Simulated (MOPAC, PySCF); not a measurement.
[Zn(N(CH3)2)(SH)], neutral singlet in the gas phase. 

Cartesian coordinates (Å):
```xyz
12

Zn    -0.2386    -0.0190     0.0279
N      0.0200    -0.9186     1.5891
C     -0.3475    -2.3046     1.7551
C      0.3292    -0.2496     2.8302
H      0.4721    -2.8964     2.2379
H     -1.2553    -2.4487     2.3987
H     -0.5604    -2.7880     0.7788
H     -0.5281    -0.2394     3.5541
H      1.1815    -0.7415     3.3657
H      0.6241     0.8069     2.6596
S     -0.4061     1.0239    -1.8724
H     -1.7162     1.3397    -1.6589
```
Charge 0, multiplicity 1.

All levels are single points at this geometry (PBE-D3(BJ)/def2-SVP); Pople sets use spherical d functions. Orbital energies aren't observables, and empty levels follow the basis.

```
level                                HOMO (eV)  LUMO (eV)  gap (eV)  dipole (D)  vertical IE, Delta-SCF (eV)
-----------------------------------  ---------  ---------  --------  ----------  ---------------------------
TPSSh-D3(BJ)/def2-TZVP in PySCF          -5.27      -0.98      4.30        1.49                            –
PBE/6-31G* (LANL2DZ on Zn) in PySCF      -4.43      -1.56      2.87        1.97                            –
HF/3-21G in PySCF                        -8.74       1.76     10.50        2.74                            –
HF/6-31G* (LANL2DZ on Zn) in PySCF       -8.89       1.85     10.74        2.08                         6.55
PM3 in MOPAC                             -8.82      -1.02      7.80        2.45                            –
PM7 in MOPAC                             -7.39      -0.44      6.95        2.23                            –
```
